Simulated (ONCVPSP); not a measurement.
## actinium: ONCV pseudisation with PBEsol, scalar-relativistic reference atom.

Input for ONCVPSP 4.0.1:

```
# ATOM AND REFERENCE CONFIGURATION
# atsym  z   nc   nv     iexc    psfile
  Ac 89.00   13    4  -116133      upf
#
#   n    l    f
    1    0    2.00
    2    0    2.00
    2    1    6.00
    3    0    2.00
    3    1    6.00
    3    2   10.00
    4    0    2.00
    4    1    6.00
    4    2   10.00
    4    3   14.00
    5    0    2.00
    5    1    6.00
    5    2   10.00
    6    0    2.00
    6    1    6.00
    6    2    1.50
    7    0    1.50
#
# PSEUDOPOTENTIAL AND OPTIMIZATION
# lmax
    3
#
#   l,   rc,      ep,       ncon, nbas, qcut
    0    3.00    0.00    5   10    4.60
    1    3.35    0.00    4    8    3.90
    2    3.90    0.00    4    9    3.60
    3    2.95    0.03    4    7    3.80
#
# LOCAL POTENTIAL
# lloc, lpopt,  rc(5),   dvloc0
    4    5    2.65    0.00
#
# VANDERBILT-KLEINMAN-BYLANDER PROJECTORs
# l, nproj, debl
    0    2    0.90
    1    2    3.50
    2    3    1.10
    3    1    1.00
#
# MODEL CORE CHARGE
# icmod, fcfact, rcfact
    0    0.00    0.00
#
# LOG DERIVATIVE ANALYSIS
# epsh1, epsh2, depsh
   -3.00    5.00    0.02
#
# OUTPUT GRID
# rlmax, drl
    6.00    0.01
#
# TEST CONFIGURATIONS
# ncnf
    4
# nvcnf
#   n    l    f
    4
    6    0    2.00
    6    1    6.00
    6    2    1.00
    7    0    2.00
#
    4
    6    0    2.00
    6    1    6.00
    6    2    1.00
    7    0    1.00
#
    4
    6    0    2.00
    6    1    6.00
    6    2    1.00
    7    0    0.00
#
    4
    6    0    2.00
    6    1    6.00
    6    2    1.00
    7    0    1.50
#
```

Command:

```bash
oncvpsp.x < Ac.dat > Ac.out
```

The program printed (shortened: citation, most of the input echo, consistency checks and plot data are left out):

```
ONCVPSP  (Optimized Norm-Conservinng Vanderbilt PSeudopotential)
scalar-relativistic version 4.0.1

#   n    l    f        energy (Ha)
    1    0    2.00    -3.9354542E+03
    2    0    2.00    -7.2650855E+02
    2    1    6.00    -6.0985337E+02
    3    0    2.00    -1.8114885E+02
    3    1    6.00    -1.4849804E+02
    3    2   10.00    -1.1878747E+02
    4    0    2.00    -4.4984132E+01
    4    1    6.00    -3.4309706E+01
    4    2   10.00    -2.3100401E+01
    4    3   14.00    -1.1037778E+01
    5    0    2.00    -9.6401819E+00
    5    1    6.00    -6.4174747E+00
    5    2   10.00    -2.9275647E+00
    6    0    2.00    -1.4779517E+00
    6    1    6.00    -7.2602926E-01
    6    2    1.50    -7.5349089E-02
    7    0    1.50    -1.4019236E-01

Reference configufation results
  iterations    24
  all-electron total energy (Ha)   -2.56974115D+04

Begin loop to  construct optimized pseudo wave functions
and semi-local pseudopoentials for all angular momenta

Calculating optimized projector #   1

 for l=   0

    Fraction of norm inside rc  0.987641
    Optimizing pswf for qcut=   4.60 a_B^-1,  ecut=  10.57 Ha
    Residual kinetic energy error=  1.30D-06 Ha

    Energy error per electron        Cutoff
         Ha          eV             Ha
         0.01000     0.27211        4.63
         0.00100     0.02721        6.78
         0.00010     0.00272        8.32
         0.00001     0.00027        9.43

Calculating optimized projector #   2

 for l=   0

    Fraction of norm inside rc  0.157372
    Optimizing pswf for qcut=   4.60 a_B^-1,  ecut=  10.57 Ha
    Residual kinetic energy error=  2.02D-06 Ha

    Energy error per electron        Cutoff
         Ha          eV             Ha
         0.01000     0.27211        2.52
         0.00100     0.02721        6.48
         0.00010     0.00272        8.30
         0.00001     0.00027        9.60

   Wellstate for l =  1  n = 10
     eigenvalue =   2.7740
     asymptotic potential =   3.2740
     half-point radius =  5.8346

Calculating optimized projector #   1

 for l=   1

    Fraction of norm inside rc  0.963718
    Optimizing pswf for qcut=   3.90 a_B^-1,  ecut=   7.62 Ha
    Residual kinetic energy error=  2.09D-08 Ha

    Energy error per electron        Cutoff
         Ha          eV             Ha
         0.01000     0.27211        3.15
         0.00100     0.02721        4.20
         0.00010     0.00272        5.07
         0.00001     0.00027        5.90

Calculating optimized projector #   2

 for l=   1

    Fraction of norm inside rc  0.163704
    Optimizing pswf for qcut=   3.90 a_B^-1,  ecut=   7.62 Ha
    Residual kinetic energy error=  2.40D-05 Ha

    Energy error per electron        Cutoff
         Ha          eV             Ha
         0.01000     0.27211        4.74
         0.00100     0.02721        6.35
         0.00010     0.00272        7.28
         0.00001     0.00027       14.78

   Wellstate for l =  2  n =  8
     eigenvalue =   1.0247
     asymptotic potential =   1.5247
     half-point radius =  6.3047

   Wellstate for l =  2  n = 10
     eigenvalue =   2.1247
     asymptotic potential =   2.6247
     half-point radius =  7.3044

Calculating optimized projector #   1

 for l=   2

    Fraction of norm inside rc  0.648808
    Optimizing pswf for qcut=   3.60 a_B^-1,  ecut=   6.47 Ha
    Residual kinetic energy error=  2.47D-07 Ha

    Energy error per electron        Cutoff
         Ha          eV             Ha
         0.01000     0.27211        2.61
         0.00100     0.02721        3.72
         0.00010     0.00272        4.69
         0.00001     0.00027        5.36

Calculating optimized projector #   2

 for l=   2

    Fraction of norm inside rc  0.340635
    Optimizing pswf for qcut=   3.60 a_B^-1,  ecut=   6.47 Ha
    Residual kinetic energy error=  5.67D-06 Ha

    Energy error per electron        Cutoff
         Ha          eV             Ha
         0.01000     0.27211        3.56
         0.00100     0.02721        4.81
         0.00010     0.00272        5.61
         0.00001     0.00027        6.71

Calculating optimized projector #   3

 for l=   2

    Fraction of norm inside rc  0.177588
    Optimizing pswf for qcut=   3.60 a_B^-1,  ecut=   6.47 Ha
    Residual kinetic energy error=  1.34D-04 Ha

    Energy error per electron        Cutoff
         Ha          eV             Ha
         0.01000     0.27211        4.13
         0.00100     0.02721        5.34
         0.00010     0.00272        6.97
         0.00001     0.00027        8.93

   Wellstate for l =  3  n =  6
     eigenvalue =   0.0300
     asymptotic potential =   0.5300
     half-point radius = 71.6342

Calculating optimized projector #   1

 for l=   3

    Fraction of norm inside rc  0.013725
    Optimizing pswf for qcut=   3.80 a_B^-1,  ecut=   7.22 Ha
    Residual kinetic energy error=  7.74D-04 Ha

    Energy error per electron        Cutoff
         Ha          eV             Ha
         0.01000     0.27211        4.20
         0.00100     0.02721        7.03
         0.00010     0.00272       19.74
         0.00001     0.00027       88.62

Construct Vanderbilt / Kleinmman-Bylander projectors

B matrix Hermiticity error, ll=   0
   1   2    1.0946E-04

  Orthonormal projector coefficients  2.1332E+00 -1.3876E-01

B matrix Hermiticity error, ll=   1
   1   2   -2.5884E-04

  Orthonormal projector coefficients  1.8718E+00  3.1591E-01

B matrix Hermiticity error, ll=   2
   1   2   -4.6846E-05
   1   3   -6.3822E-05
   2   3   -6.3049E-05

  Orthonormal projector coefficients  1.5149E+00  3.7318E-01  3.3003E-02

Pseudoatom total energy  -30.001637

Diagnostic tests using Vanderbilt-Kleinman-Bylander pseudopotentials
  1 or more projectors used as specified by nproj input data

   l    rcore       rmatch      e in        delta e   norm test  slope test

   0   3.0069589   3.0982566  -1.4779517  -0.0000003   1.0002220   1.0002108
   0   3.0069589   3.0982566  -0.1401924   0.0000001   1.0000020   1.0000022

   1   3.3689077   3.4711951  -0.7260293   0.0000002   1.0000296   1.0000276
   1   3.3689077   3.4711951   2.7739707   0.0000374   1.0001687   1.0001687

   2   3.9123584   4.0311461  -0.0753491   0.0000000   1.0000209   1.0000231
   2   3.9123584   4.0311461   1.0246509   0.0000058   1.0000877   1.0000877
   2   3.9123584   4.0311461   2.1246509   0.0000071   1.0001637   1.0001637

   3   2.9534767   3.0431506   0.0300000   0.0000000   1.0000006   1.0000006

 Testing for bound ghosts
   n   l    E NL Schr. Eq   E Basis Diag.   E Cutoff

   1   0       -1.477952       -1.477952     49.89
   2   0       -0.140192       -0.136026     49.89

   2   1       -0.726029       -0.726029     26.88

   3   2       -0.075349       -0.075045     36.20

 Testing for highly-localized positive-energy ghosts
       l    <radius>/rc     E Basis Diag.   E Cutoff

Test configuration 0

   n   l     f        eae           eps        diff
   1   0  2.0000-3935.45422476
   2   0  2.0000 -726.50855198
   2   1  6.0000 -609.85337486
   3   0  2.0000 -181.14884526
   3   1  6.0000 -148.49804137
   3   2 10.0000 -118.78747240
   4   0  2.0000  -44.98413169
   4   1  6.0000  -34.30970605
   4   2 10.0000  -23.10040146
   4   3 14.0000  -11.03777787
   5   0  2.0000   -9.64018186
   5   1  6.0000   -6.41747474
   5   2 10.0000   -2.92756467
   6   0  2.0000   -1.47795172   -1.47795207   -3.44D-07
   6   1  6.0000   -0.72602926   -0.72602910    1.61D-07
   6   2  1.5000   -0.07534909   -0.07534909    0.00D+00
   7   0  1.5000   -0.14019236   -0.14019228    7.91D-08

    Total energies and differences
      AE_ref= -2.56974115D+04  AE_tst= -2.56974115D+04  dif=  0.00D+00
      PS_ref= -3.00016367D+01  PS_tst= -3.00016367D+01  dif= -1.42D-14
      PSP excitation error=  1.42D-14

Test configuration 1

   n   l     f        eae           eps        diff
   1   0  2.0000-3935.46954527
   2   0  2.0000 -726.52471717
   2   1  6.0000 -609.86952548
   3   0  2.0000 -181.16489511
   3   1  6.0000 -148.51408653
   3   2 10.0000 -118.80358663
   4   0  2.0000  -45.00007590
   4   1  6.0000  -34.32564960
   4   2 10.0000  -23.11636200
   4   3 14.0000  -11.05373150
   5   0  2.0000   -9.65609187
   5   1  6.0000   -6.43339171
   5   2 10.0000   -2.94362608
   6   0  2.0000   -1.49378079   -1.49277151    1.01D-03
   6   1  6.0000   -0.74011725   -0.73989440    2.23D-04
   6   2  1.0000   -0.08342064   -0.08355041   -1.30D-04
   7   0  2.0000   -0.14605582   -0.14599197    6.38D-05

    Total energies and differences
      AE_ref= -2.56974115D+04  AE_tst= -2.56974433D+04  dif= -3.18D-02
      PS_ref= -3.00016367D+01  PS_tst= -3.00334732D+01  dif= -3.18D-02
      PSP excitation error=  1.59D-05

Test configuration 2

   n   l     f        eae           eps        diff
   1   0  2.0000-3935.68504656
   2   0  2.0000 -726.73965718
   2   1  6.0000 -610.08446339
   3   0  2.0000 -181.37986086
   3   1  6.0000 -148.72905089
   3   2 10.0000 -119.01851887
   4   0  2.0000  -45.21501683
   4   1  6.0000  -34.54057355
   4   2 10.0000  -23.33126348
   4   3 14.0000  -11.26863159
   5   0  2.0000   -9.87072812
   5   1  6.0000   -6.64789949
   5   2 10.0000   -3.15780816
   6   0  2.0000   -1.70698800   -1.70653817    4.50D-04
   6   1  6.0000   -0.95213444   -0.95196584    1.69D-04
   6   2  1.0000   -0.27475934   -0.27477662   -1.73D-05
   7   0  1.0000   -0.32005255   -0.32003509    1.75D-05

    Total energies and differences
      AE_ref= -2.56974115D+04  AE_tst= -2.56972118D+04  dif=  2.00D-01
      PS_ref= -3.00016367D+01  PS_tst= -2.98020202D+01  dif=  2.00D-01
      PSP excitation error= -3.79D-06

Test configuration 3

   n   l     f        eae           eps        diff
   1   0  2.0000-3935.93592602
   2   0  2.0000 -726.98979109
   2   1  6.0000 -610.33458763
   3   0  2.0000 -181.62997802
   3   1  6.0000 -148.97916289
   3   2 10.0000 -119.26859974
   4   0  2.0000  -45.46502090
   4   1  6.0000  -34.79054155
   4   2 10.0000  -23.58119312
   4   3 14.0000  -11.51855450
   5   0  2.0000  -10.12007483
   5   1  6.0000   -6.89698598
   5   2 10.0000   -3.40630549
   6   0  2.0000   -1.95325664   -1.95359786   -3.41D-04
   6   1  6.0000   -1.19506475   -1.19502933    3.54D-05
   6   2  1.0000   -0.48996283   -0.48977414    1.89D-04

    Total energies and differences
      AE_ref= -2.56974115D+04  AE_tst= -2.56967988D+04  dif=  6.13D-01
      PS_ref= -3.00016367D+01  PS_tst= -2.93888784D+01  dif=  6.13D-01
      PSP excitation error= -1.46D-04

Test configuration 4

   n   l     f        eae           eps        diff
   1   0  2.0000-3935.57230664
   2   0  2.0000 -726.62721901
   2   1  6.0000 -609.97202709
   3   0  2.0000 -181.26741567
   3   1  6.0000 -148.61660684
   3   2 10.0000 -118.90609066
   4   0  2.0000  -45.10259485
   4   1  6.0000  -34.42816231
   4   2 10.0000  -23.21886533
   4   3 14.0000  -11.15623481
   5   0  2.0000   -9.75850050
   5   1  6.0000   -6.53575168
   5   2 10.0000   -3.04585489
   6   0  2.0000   -1.59566360   -1.59491167    7.52D-04
   6   1  6.0000   -0.84162328   -0.84142181    2.01D-04
   6   2  1.0000   -0.17550640   -0.17558843   -8.20D-05
   7   0  1.5000   -0.23072631   -0.23067699    4.93D-05

    Total energies and differences
      AE_ref= -2.56974115D+04  AE_tst= -2.56973493D+04  dif=  6.21D-02
      PS_ref= -3.00016367D+01  PS_tst= -2.99395388D+01  dif=  6.21D-02
      PSP excitation error=  1.63D-05
```

The run took about 5.2 s on one core of a shared server CPU.
